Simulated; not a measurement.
Eu V, 59 electrons, occupied as [Kr] 4d10 4f5.5 5s2 5p5.5 (fractional occupations, a model configuration). Method: scalar-relativistic Kohn-Sham, PBEsol, spin-polarised, spherical densities, finite nucleus; open shells are filled with parallel spins first (spin-orbit coupling, left out, can overturn this in heavy ions); Fermi nuclear charge, rms radius 5.1115 fm; computed with a radial shooting solver on a logarithmic mesh with Libxc functionals.

Normalised radial functions P(r) = r R(r), r in bohr:

r,5p down,4f up
0.0007986,0.0007,0.0000
0.00123,0.0014,0.0000
0.00188,0.0028,0.0000
0.002895,0.0059,0.0000
0.004424,0.0122,0.0000
0.006815,0.0249,0.0000
0.01041,0.0487,0.0000
0.01604,0.0911,0.0002
0.02451,0.1526,0.0008
0.03776,0.2160,0.0035
0.05769,0.2144,0.0141
0.08887,0.0515,0.0523
0.1358,-0.2341,0.1609
0.2092,-0.2929,0.4071
0.3196,0.1621,0.7741
0.4923,0.4887,1.0716
0.7523,-0.1100,1.0295
1.159,-0.8787,0.6895
1.771,-0.7882,0.3148
2.727,-0.2563,0.0797
4.168,-0.0262,0.0086
6.42,-0.0004,0.0002

5p down: eigenvalue -63.924 eV, 3 radial nodes at r = 0.0964, 0.284, 0.714 bohr, <r> = 1.52 bohr, 90 % of the charge inside 2.19 bohr. 4f up: eigenvalue -52.150 eV, 0 radial nodes, <r> = 0.832 bohr, 90 % of the charge inside 1.39 bohr.

The run behind this needed 0.24 s of wall time on one thread (processor not recorded).
